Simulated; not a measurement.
The numbers below are computed, except where a source is named.
The mendelevium ion Md3+, configuration [Rn] 5f11 7f1 (not the ground configuration). Code: a radial shooting solver on a logarithmic mesh with Libxc functionals. Model: Dirac Kohn-Sham, PBEsol, spin-unpolarised, spherical densities, finite nucleus; open shells fill j = l - 1/2 first; Fermi nuclear charge, rms radius 5.89 fm (estimated from 0.836 A^(1/3) + 0.57 fm).

Unscreened Slater integrals over Kohn-Sham orbitals (cm^-1). Large and small components are both included. Empty in this configuration: 7f7/2.

F0(7f5/2,7f5/2): 25776
F2(7f5/2,7f5/2): 13303
F4(7f5/2,7f5/2): 9246.9
F0(7f5/2,5f7/2): 37072
F2(7f5/2,5f7/2): 3857.8
F4(7f5/2,5f7/2): 1552.6
G2(7f5/2,5f7/2): 1164.4
G4(7f5/2,5f7/2): 923.74
G6(7f5/2,5f7/2): 729.26
F0(7f5/2,5f5/2): 37115
F2(7f5/2,5f5/2): 3757.9
F4(7f5/2,5f5/2): 1508.2
G0(7f5/2,5f5/2): 1007.1
G2(7f5/2,5f5/2): 1155.6
G4(7f5/2,5f5/2): 911.11
F0(7f5/2,6p3/2): 36269
F2(7f5/2,6p3/2): 6094.7
G2(7f5/2,6p3/2): 2074.5
G4(7f5/2,6p3/2): 1529.9
F0(7f5/2,7f7/2): 25719
F2(7f5/2,7f7/2): 13256
F4(7f5/2,7f7/2): 9211.0
G2(7f5/2,7f7/2): 13250
G4(7f5/2,7f7/2): 9208.3
G6(7f5/2,7f7/2): 7086.2
F0(5f7/2,5f7/2): 196240
F2(5f7/2,5f7/2): 97973
F4(5f7/2,5f7/2): 64221
F6(5f7/2,5f7/2): 47256
F0(5f7/2,5f5/2): 198770
F2(5f7/2,5f5/2): 99256
F4(5f7/2,5f5/2): 65092
G2(5f7/2,5f5/2): 99076
G4(5f7/2,5f5/2): 64995
G6(5f7/2,5f5/2): 47843
F0(5f7/2,6p3/2): 146880
F2(5f7/2,6p3/2): 61868
G2(5f7/2,6p3/2): 36150
G4(5f7/2,6p3/2): 27416
F0(5f7/2,7f7/2): 36987
F2(5f7/2,7f7/2): 3864.7
F4(5f7/2,7f7/2): 1570.2
F6(5f7/2,7f7/2): 979.70
G0(5f7/2,7f7/2): 1060.6
G2(5f7/2,7f7/2): 1218.0
G4(5f7/2,7f7/2): 959.30
G6(5f7/2,7f7/2): 755.69
F0(5f5/2,5f5/2): 201400
F2(5f5/2,5f5/2): 100670
F4(5f5/2,5f5/2): 66074
F0(5f5/2,6p3/2): 147780
F2(5f5/2,6p3/2): 61094
G2(5f5/2,6p3/2): 34330
G4(5f5/2,6p3/2): 26248
F0(5f5/2,7f7/2): 37032
F2(5f5/2,7f7/2): 3768.5
F4(5f5/2,7f7/2): 1529.0
G2(5f5/2,7f7/2): 1211.6
G4(5f5/2,7f7/2): 948.03
G6(5f5/2,7f7/2): 745.55
F0(6p3/2,6p3/2): 127420
F2(6p3/2,6p3/2): 70116
F0(6p3/2,7f7/2): 36153
F2(6p3/2,7f7/2): 6008.5
G2(6p3/2,7f7/2): 1903.2
G4(6p3/2,7f7/2): 1424.4
F0(7f7/2,7f7/2): 25663
F2(7f7/2,7f7/2): 13212
F4(7f7/2,7f7/2): 9179.0
F6(7f7/2,7f7/2): 7063.8

Time and hardware: the calculation behind this took 0.31 s on one thread (processor not recorded).
